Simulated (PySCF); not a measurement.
These 4 structures share the formula C4H12OSn. Level of theory: PBE0-D3(BJ)/def2-SVP geometry optimisation, gas phase, def2 core potentials past Kr in PySCF 2.14.0. One conformer each; no zero-point energy, no entropy. No frequencies were run at this level. Point groups hold within 0.08 Å.

Problem. Order them by energy at this level, lowest first, and give relative energies in kcal/mol.
A. `[O](C(C)C)[SnH2][CH3]` (SnH2Me(OiPr))
B. Sn(OMe)Me3 (`[CH3][Sn]([CH3])([CH3])[O]C`)
C. `[H][Sn]([H])([H])[O]C(C)(C)C` (Sn(OtBu)H3)
D. `[H][Sn]([CH3])([CH3])[O]CC` (SnHMe2(OEt))

Solution. B (0.0), D (1.3), A (2.7), C (5.1).

Neighbours under 2.5 kcal/mol apart (C[O][Sn]([CH3])([CH3])[CH3] and [H][Sn]([CH3])([CH3])[O]CC; [H][Sn]([CH3])([CH3])[O]CC and [H][Sn]([H])([CH3])[O]C(C)C; [H][Sn]([H])([CH3])[O]C(C)C and [H][Sn]([H])([H])[O]C(C)(C)C) can change places with a better method, another conformer or zero-point energy.

```tsv
SMILES	E (Eh)	E rel (kcal/mol)	dipole (D)	point group	A, B, C (MHz)
C[O][Sn]([CH3])([CH3])[CH3]	-448.72652	0.0	2.15	near Cs	2345, 1585, 1583
[H][Sn]([CH3])([CH3])[O]CC	-448.72442	1.3	1.95	C1	3494, 1114, 949.6
[H][Sn]([H])([CH3])[O]C(C)C	-448.72217	2.7	1.45	C1	4472, 985.3, 855.3
[H][Sn]([H])([H])[O]C(C)(C)C	-448.71833	5.1	1.29	near Cs	4257, 926.9, 926.7
```

Problem. How do the relative energies change in single points at PBE0/pcSseg-1 (def2-TZVP on Sn) (no added dispersion term) on the same geometries?

Solution. 
```json
{"SMILES": "C[O][Sn]([CH3])([CH3])[CH3]", "PBE0-D3(BJ)/def2-SVP (kcal/mol)": "0.0", "PBE0/pcSseg-1 (def2-TZVP on Sn) (kcal/mol)": "0.0", "shift": "0.0"}
{"SMILES": "[H][Sn]([CH3])([CH3])[O]CC", "PBE0-D3(BJ)/def2-SVP (kcal/mol)": "1.3", "PBE0/pcSseg-1 (def2-TZVP on Sn) (kcal/mol)": "2.6", "shift": "+1.3"}
{"SMILES": "[H][Sn]([H])([CH3])[O]C(C)C", "PBE0-D3(BJ)/def2-SVP (kcal/mol)": "2.7", "PBE0/pcSseg-1 (def2-TZVP on Sn) (kcal/mol)": "6.0", "shift": "+3.3"}
{"SMILES": "[H][Sn]([H])([H])[O]C(C)(C)C", "PBE0-D3(BJ)/def2-SVP (kcal/mol)": "5.1", "PBE0/pcSseg-1 (def2-TZVP on Sn) (kcal/mol)": "10.9", "shift": "+5.8"}
```

Each column counts from its own lowest isomer. The order is unchanged; the largest shift is 5.8 kcal/mol.

Problem. As an exercise, what shares would exp(−E/RT) give at 2000 K from these electronic energies alone (no entropy, no degeneracies)?

Solution. RT = 3.974 kcal/mol: C[O][Sn]([CH3])([CH3])[CH3] 40.1 %, [H][Sn]([CH3])([CH3])[O]CC 28.7 %, [H][Sn]([H])([CH3])[O]C(C)C 20.2 %, [H][Sn]([H])([H])[O]C(C)(C)C 11.0 %.

Wall time of the runs with 18 atoms in the input: PBE0/pcSseg-1 Sn:def2-TZVP NMR shielding (4 runs), 81 s to 1.8 min each; PBE0-D3(BJ)/def2-SVP geometry optimisation (4 runs), 3.4 to 6.4 min each. They ran on one thread of AMD EPYC or Intel Xeon at 2.5 GHz. This isn't a like-for-like benchmark. The hosts were shared with other jobs.
